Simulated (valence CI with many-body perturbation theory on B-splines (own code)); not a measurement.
# E1 line list for At³⁺

Calculated by valence CI with perturbative core correlation (CI+MBPT): four valence electrons over a frozen Dirac-Fock core [Xe] 4f14 5d10, radial functions for each j: 11 s, 11 p, 10 d, 8 f, 5 g, 2 h, with the one-electron correlation potential Σ1, the two-electron term Σ2, the three-electron term Σ3, Breit, model QED; selected CI, second order for the rest, scaled by the run's own slope (own B-spline code, finite nucleus).

No measured spectrum was set against this ion. As an estimate, levels hold to about 250 cm⁻¹ or 0.2 % of their energy and the worst to 1 %, as in measured heavy ions of charge 2 to 7; those with d or f electrons hold less well. Among the levels kept, up to 390 cm⁻¹ of a level comes from second order outside the variational space, and about a tenth of that is noise between levels of different J, which matters for small intervals. The list stops below the first excitations out of the core.

Lines 51 to 100 of 493 in falling wavelength, among levels below 28.901 eV, chosen from the strongest by gf and those to the six lowest levels. Wavelengths and rates use the calculated energies, so an error of 300 cm⁻¹ moves a line at 849.8 nm by 2.5 % and its rate by three times that or more. Electric multipoles are in the length gauge, E1 and E2 with the static RPA response of the core. Weak lines are less certain than strong ones. Lines between different terms over intervals too small for the method are left out, as are lines whose strength nearly cancels. Where a level lies close to another of its J and parity, the split of strength between their lines is uncertain. The highest levels of a list are the least certain.

Levels are named by their leading jj configuration (3d3/2^4 stands for four electrons in 3d with j = 3/2), which in mixed levels can hold well under half, so a name can repeat and another be missing. Letters in brackets count levels of one name in rising energy.

```tsv
λ vac (nm)	Upper	Lower	A (s⁻¹)	S (a.u.)
849.8	(6s^2 6p1/2 7p3/2) J=2	(6s 6p1/2 6p3/2^2) J=1 [b]	6.93e+04	1.05e-01
822.9	(6s^2 6p1/2 8p1/2) J=1	(6s^2 6p1/2 8s) J=1	3.57e+07	2.95e+01
799.8	(6s^2 6p1/2 8p1/2) J=1	(6s^2 6p1/2 8s) J=0	1.59e+07	1.20e+01
798.1	(5f5/2 6s^2 6p1/2) J=3	(6s 6p1/2 6p3/2^2) J=2 [b]	1.05e+05	1.84e-01
790.3	(6s^2 6p3/2 6d5/2) J=3	(5f5/2 6s^2 6p1/2) J=3	1.56e+04	2.66e-02
785.4	(6s^2 6p3/2 6d5/2) J=1	(5f5/2 6s^2 6p1/2) J=2	2.20e+05	1.58e-01
769.1	(6s^2 6p1/2 7d5/2) J=2	(5f5/2 6s^2 6p3/2) J=3	5.05e+04	5.67e-02
764.6	(6s^2 6p1/2 7d3/2) J=1	(6s^2 6p3/2 7p1/2) J=2	2.41e+05	1.59e-01
760.9	(6s^2 6p1/2 7d5/2) J=2	(6s^2 6p3/2 7p1/2) J=2	1.23e+05	1.33e-01
758.8	(5f7/2 6s^2 6p3/2) J=3	(6s 6p3/2^3) J=2	9.18e+05	1.39e+00
750.7	(6s^2 6p1/2 7d5/2) J=3	(5f5/2 6s^2 6p3/2) J=3	2.52e+04	3.68e-02
742.9	(6s^2 6p1/2 7d5/2) J=3	(6s^2 6p3/2 7p1/2) J=2	6.48e+04	9.18e-02
731.8	(6s^2 6p1/2 7d3/2) J=1	(6s^2 6p3/2 7p1/2) J=1	1.17e+05	6.79e-02
728.4	(6s^2 6p1/2 7d5/2) J=2	(6s^2 6p3/2 7p1/2) J=1	1.95e+04	1.86e-02
706.3	(6s^2 6p1/2 7p1/2) J=1	(6s 6p1/2 6p3/2^2) J=0	1.78e+05	9.27e-02
676.0	(6s^2 6p3/2 7p1/2) J=1	(6s^2 6p3/2 6d5/2) J=1	5.11e+05	2.34e-01
671.2	(5f5/2 6s^2 6p3/2) J=2	(6s 6p3/2^3) J=2	2.67e+05	1.99e-01
650.2	(6s^2 6p3/2 7p1/2) J=2	(6s^2 6p3/2 6d5/2) J=1	2.04e+06	1.39e+00
645.8	(6s^2 6p1/2 7p1/2) J=0	(6s 6p1/2 6p3/2^2) J=1 [a]	6.86e+05	9.12e-02
643.3	(6s 6p1/2^2 6d3/2) J=1	(6s 6p3/2^3) J=1	2.27e+04	8.95e-03
641.6	(5f7/2 6s^2 6p1/2) J=3	(6s 6p1/2 6p3/2^2) J=2 [b]	1.21e+06	1.10e+00
606.6	(6s^2 6p3/2 7p3/2) J=3	(6s 6p3/2^3) J=2	1.28e+05	9.89e-02
595.7	(6s^2 6p3/2 7p3/2) J=1	(6s 6p3/2^3) J=2	3.77e+06	1.18e+00
589.1	(5f5/2 6s^2 6p1/2) J=2	(6s 6p1/2 6p3/2^2) J=2 [b]	2.87e+04	1.45e-02
581.7	(6s^2 6p3/2 6d5/2) J=1	(6s^2 6p1/2 7p1/2) J=0	3.16e+05	9.21e-02
577.6	(5f5/2 6s^2 6p3/2) J=1	(6s 6p3/2^3) J=2	9.18e+05	2.62e-01
560.9	(6s^2 6p1/2 8p1/2) J=1	(6s 6p3/2^3) J=1	4.47e+05	1.17e-01
553.7	(6s^2 6p1/2 7p3/2) J=1	(6s 6p1/2 6p3/2^2) J=2 [b]	4.84e+06	1.22e+00
543.5	(6s^2 6p3/2 7p3/2) J=2	(6s 6p3/2^3) J=2	2.97e+06	1.18e+00
528.8	(6s 6p3/2^3) J=2	(5f5/2 6s^2 6p1/2) J=2	2.12e+04	7.74e-03
506.7	(6s^2 6p1/2 7p3/2) J=2	(6s 6p1/2 6p3/2^2) J=2 [b]	2.45e+06	7.87e-01
506.6	(6s^2 6p1/2 7p1/2) J=1	(6s^2 6p1/2 6d5/2) J=2	6.25e+05	1.20e-01
502.4	(6s^2 6p3/2 7p1/2) J=2	(6s^2 6p3/2 6d5/2) J=3	5.29e+06	1.65e+00
501.5	(5f5/2 6s^2 6p1/2) J=2	(6s 6p1/2 6p3/2^2) J=1 [a]	9.93e+04	3.09e-02
498.9	(5f5/2 6s^2 6p3/2) J=3	(6s^2 6p3/2 6d5/2) J=3	9.14e+05	3.92e-01
492.6	(6s 6p3/2^3) J=2	(5f7/2 6s^2 6p1/2) J=3	3.20e+04	9.44e-03
481.3	(6s^2 6p1/2 7p1/2) J=1	(6s^2 6p1/2 6d3/2) J=1	6.66e+06	1.10e+00
475.6	(6s^2 6p1/2 7p3/2) J=1	(6s 6p1/2 6p3/2^2) J=1 [a]	8.01e+05	1.28e-01
474.4	(5f5/2 6s^2 6p3/2) J=2	(6s^2 6p3/2 6d5/2) J=1	3.15e+05	8.29e-02
463.7	(5f7/2 6s^2 6p3/2) J=4	(6s^2 6p3/2 6d5/2) J=3	5.25e+06	2.33e+00
459.5	(5f7/2 6s^2 6p3/2) J=2	(6s 6p3/2^3) J=2	2.99e+06	7.16e-01
440.5	(6s^2 6p1/2 7p3/2) J=2	(6s 6p1/2 6p3/2^2) J=1 [a]	1.15e+06	2.42e-01
428.1	(6s 6p3/2^3) J=2	(5f5/2 6s^2 6p1/2) J=3	8.61e+04	1.67e-02
425.7	(5f5/2 6s^2 6p3/2) J=1	(6s^2 6p3/2 6d5/2) J=1	1.84e+06	2.10e-01
418.7	(5f7/2 6s^2 6p3/2) J=3	(6s^2 6p3/2 6d5/2) J=3	7.54e+06	1.91e+00
411.9	(5f5/2 6s^2 6p1/2) J=3	(6s 6p1/2 6p3/2^2) J=3	1.38e+06	3.32e-01
407.2	(6s^2 6p1/2 7p3/2) J=1	(6s 6p1/2 6p3/2^2) J=0	1.96e+06	1.96e-01
406.9	(6s^2 6p3/2 7p3/2) J=2	(6s^2 6p3/2 6d5/2) J=1	3.56e+07	5.91e+00
406.4	(5f5/2 6s^2 6p1/2) J=3	(6s^2 6p1/2 6d5/2) J=2	4.57e+05	1.06e-01
390.6	(5f5/2 6s^2 6p3/2) J=2	(6s^2 6p3/2 6d5/2) J=3	6.40e+04	9.41e-03
```

The calculation behind this needed 4.4 min (wall time) on one thread of Intel Xeon at 2.3 GHz. The host was shared with other jobs.
